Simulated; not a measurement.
Computed with an electronic-structure code on PBE0-D4/def2-TZVP structures; ΔE is electronic, products minus reactants. CBS: MP2 limit from def2 TZ/QZ plus the TZ coupled-cluster correction, frozen cores. DFT in def2-TZVPP. Scalar relativity is left out up to krypton. One conformer a species, not always the lowest.

Consider the formal exchange of groups at a Zn–N bond: `[NH2][ZnH]` + `C[CH2][Al]([OH])[F]` → `[OH][Al]([F])[ZnH]` + `CCN`.

```csv
level,ΔE (eV)
BHLYP,0.40
CAM-B3LYP,0.48
SCS-MP2/def2-TZVPP,0.58
CCSD(T)/def2-TZVPP,0.51
```

Problem. What does CCSD(T)/CBS give? (Best estimate.)

Solution. Computed: +0.54 eV. The listed levels differ from it by -0.14, -0.06, 0.04, -0.03 eV.

Largest T1 diagnostic among the species: 0.016.

Leaving LDA and LC-ωPBE aside and taking each functional with its dispersion term where it has one, the values, not all of them listed here, spread over 0.16 eV, from PBE0-D4 to r2SCAN-D4. LDA lies +0.07 eV from PBE without D4. From r2SCAN to r2SCAN0 (25 % exact exchange), in def2-TZVPP and without D4, ΔE moves by −0.05 eV.

CCSD(T)/CBS has its own doubt, a few kJ/mol, so smaller differences from it don't rank the levels.

Wall times of runs on species here (5 to 11 atoms): PBE0-D4/def2-TZVPP single point (4 runs), 1.2 to 3.7 s each; PBE0-D4/def2-TZVP vibrational analysis (4 runs), 24 s to 1.8 min each. They ran on 2 to 4 threads of Arm Neoverse V1 or Arm Neoverse V2 (where recorded). Some hosts were shared with other jobs. The program was a development build.
